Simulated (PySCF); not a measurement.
## Steps of a relaxation of [Dy(HCOO)3]−

[Dy(HCOO)3]− (singlet in the valence; each metal's 4f electrons, 10 of them, lie in its core potential, out of spins and levels; a saddle point, relaxed within its symmetry). PySCF 2.14.0, RKS PBE0, Dy lcecp-0-SVP with ECP56, O def2-SVP, C def2-SVP, H def2-SVP; non-relativistic Hamiltonian with scalar-relativistic core potentials where named; density fitting; no spin-orbit coupling. Origin of the start: template. Columns: position (Å) and force (eV/Å). Energies are counted from the last step; some of the 7 steps are shown. Forces carry noise of the integration grid, about 0.01 to 0.03 eV/Å.

Run from Python with OMP_NUM_THREADS=4. Where DIIS fails, smearing, a level shift and second-order steps follow.
It took 2.4 min on 4 threads of AMD EPYC (Zen 3), on a shared host, from the converged density of the start.

```xyz
13
step 0  E = 0.233 eV
Dy    0.0000    0.0000    0.0000     0.00    0.00    0.00
O     2.3641    0.0000    1.1000     0.69    0.00   -0.06
O     2.3641    0.0000   -1.1000     0.69    0.00    0.06
C     2.9841    0.0000    0.0000    -2.60    0.00    0.00
H     4.0842    0.0000    0.0000     0.62    0.00    0.00
O    -1.1821    2.0474    1.1000    -0.35    0.59   -0.06
O    -1.1821    2.0474   -1.1000    -0.35    0.59    0.06
C    -1.4921    2.5843    0.0000     1.30   -2.25    0.00
H    -2.0421    3.5370    0.0000    -0.31    0.53    0.00
O    -1.1821   -2.0474    1.1000    -0.35   -0.59   -0.06
O    -1.1821   -2.0474   -1.1000    -0.35   -0.59    0.06
C    -1.4920   -2.5843    0.0000     1.30    2.25    0.00
H    -2.0421   -3.5370    0.0000    -0.31   -0.53    0.00
```

```xyz
13
step 2  E = 0.034 eV
Dy    0.0000    0.0000    0.0000     0.00    0.00    0.00
O     2.3401    0.0000    1.1170    -0.13    0.00   -0.21
O     2.3401    0.0000   -1.1170    -0.13    0.00    0.21
C     2.9104    0.0000    0.0000    -0.02    0.00    0.00
H     4.0388    0.0000    0.0000    -0.10    0.00    0.00
O    -1.1701    2.0266    1.1170     0.07   -0.12   -0.22
O    -1.1701    2.0266   -1.1170     0.07   -0.12    0.22
C    -1.4552    2.5205    0.0000     0.01   -0.02    0.00
H    -2.0194    3.4977    0.0000     0.04   -0.08    0.00
O    -1.1700   -2.0266    1.1170     0.07    0.12   -0.22
O    -1.1700   -2.0266   -1.1170     0.07    0.12    0.22
C    -1.4552   -2.5205    0.0000     0.01    0.02    0.00
H    -2.0194   -3.4977    0.0000     0.04    0.08    0.00
```

```xyz
13
step 4  E = 0.001 eV
Dy    0.0000    0.0000    0.0000     0.00    0.00    0.00
O     2.2866    0.0000    1.1146    -0.04    0.00   -0.02
O     2.2866    0.0000   -1.1146    -0.04    0.00    0.02
C     2.8576    0.0000    0.0000     0.13    0.00    0.00
H     3.9847    0.0000    0.0000    -0.05    0.00    0.00
O    -1.1433    1.9803    1.1146     0.02   -0.04   -0.03
O    -1.1433    1.9803   -1.1146     0.02   -0.04    0.03
C    -1.4288    2.4747    0.0000    -0.07    0.11    0.00
H    -1.9924    3.4508    0.0000     0.02   -0.04    0.00
O    -1.1433   -1.9803    1.1146     0.02    0.04   -0.03
O    -1.1433   -1.9803   -1.1146     0.02    0.04    0.03
C    -1.4288   -2.4747    0.0000    -0.07   -0.11    0.00
H    -1.9923   -3.4509    0.0000     0.02    0.04    0.00
```

Task: Where does the relaxation end?

Result: It converges at step 6 in D3h:
```xyz
13
step 6  E = 0
Dy    0.0000    0.0000    0.0000
O     2.2856    0.0000    1.1135
O     2.2856    0.0000   -1.1135
C     2.8592    0.0000    0.0000
H     3.9843    0.0000    0.0000
O    -1.1428    1.9793    1.1135
O    -1.1428    1.9793   -1.1135
C    -1.4296    2.4761    0.0000
H    -1.9922    3.4505    0.0000
O    -1.1428   -1.9794    1.1135
O    -1.1428   -1.9794   -1.1135
C    -1.4296   -2.4761    0.0000
H    -1.9921   -3.4505    0.0000
```

Task: How did the contacts change?

Result: 
| contact | start (Å) | end (Å) |
| --- | --- | --- |
| Dy1–O2 (HCOO) | 2.608 | 2.542 |
| Dy1–O6 (HCOO) | 2.608 | 2.542 |
| Dy1–O10 (HCOO) | 2.608 | 2.542 |


An lcecp potential fixes the number of 4f electrons, so in runs with it no electron can move into or out of that shell; real Dy(II) is rare or takes another configuration.
